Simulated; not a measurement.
Isolated molecules relaxed with PBE0-D4/def2-TZVP; ΔE leaves out vibrations. CCSD(T)/CBS adds triple-zeta CCSD(T) − MP2 to the extrapolated MP2 energy (def2 sets, frozen cores). This one scheme is used for every species. Scalar relativity is left out up to krypton. Each species was taken in one conformer, which may not be the lowest.

Reaction (formal exchange of groups at a Zn–C bond): `[CH3][Zn][S][SiH3]` + BH₃ → `[BH2][Zn][S][SiH3]` + CH₄

`[CH3][Zn][S][SiH3]`:

```xyz
10

C     1.412   -2.063   -0.125
Zn    0.866   -0.310    0.477
S     0.294    1.668    1.187
Si   -1.458    1.922    0.010
H     1.247   -2.164   -1.200
H     0.841   -2.839    0.387
H     2.473   -2.222    0.077
H    -2.493    0.898    0.317
H    -1.171    1.844   -1.448
H    -2.009    3.266    0.318
```

BH₃:

Z-matrix (Å, degrees):
```
B
H 1 1.193
H 1 1.193 2 120.0
H 1 1.193 2 120.0 3 180.0
```

`[BH2][Zn][S][SiH3]`:

Cartesian coordinates in Å:
```
B -1.249 -2.131 -1.214
Zn -1.103 -0.452 -0.037
S -0.985 1.330 1.224
Si 1.093 1.594 0.866
H -2.292 -2.693 -1.386
H -0.295 -2.600 -1.765
H 1.864 1.518 2.133
H 1.356 2.906 0.222
H 1.611 0.528 -0.045
```

CH₄:

Cartesian coordinates in Å:
```
C 0.000 0.000 0.000
H 0.513 -0.955 0.111
H 0.004 0.295 -1.049
H 0.511 0.758 0.592
H -1.029 -0.098 0.345
```

```json
{"species": "`[CH3][Zn][S][SiH3]`", "MP2/def2-QZVPP energy (Eh)": "-2506.85399"}
{"species": "BH₃", "MP2/def2-QZVPP energy (Eh)": "-26.52238"}
{"species": "`[BH2][Zn][S][SiH3]`", "MP2/def2-QZVPP energy (Eh)": "-2492.95023"}
{"species": "CH₄", "MP2/def2-QZVPP energy (Eh)": "-40.42633"}
```

(1) Work out ΔE.

Largest T1 diagnostic among the species: 0.014.

Answers

(1) ΔE = (-2492.95023) + (-40.42633) − (-2506.85399) − (-26.52238) = -0.00019 Eh = -0.01 eV. CCSD(T)/CBS gives -0.09 eV.

From BLYP to BHLYP (50 % exact exchange), in def2-TZVPP and without D4, ΔE moves by +0.06 eV. Leaving LDA and LC-ωPBE aside and taking each functional with its dispersion term where it has one, the values, not all of them listed here, spread over 0.13 eV, from B97M-V to B2PLYP. At CCSD(T), def2-SVP lies −0.05 eV from the extrapolated value and def2-TZVPP +0.02 eV.

Wall times of runs on species here (4 to 10 atoms): CCSD(T)/def2-SVP single point (2 runs), 0.2 to 0.3 s each on 2 threads; CCSD(T)/def2-TZVPP single point (2 runs), 0.55 to 0.85 s each on 2 threads; LC-wPBE/def2-TZVPP single point (2 runs), 2.1 to 2.7 s each on 4 threads; B97M-V/def2-TZVPP single point (4 runs), 1 to 7.5 s each on 2 to 4 threads; PBE0-D4/def2-TZVP relaxation (4 runs), 0.85 to 58 s each on 2 to 4 threads; PBE0-D4/def2-TZVP vibrational analysis (4 runs), 1.7 s to 1.9 min each on 2 to 4 threads. They ran on AMD EPYC 7B13 or Intel Xeon Platinum 8488C (where recorded). Some hosts were shared, and the program was a development build.
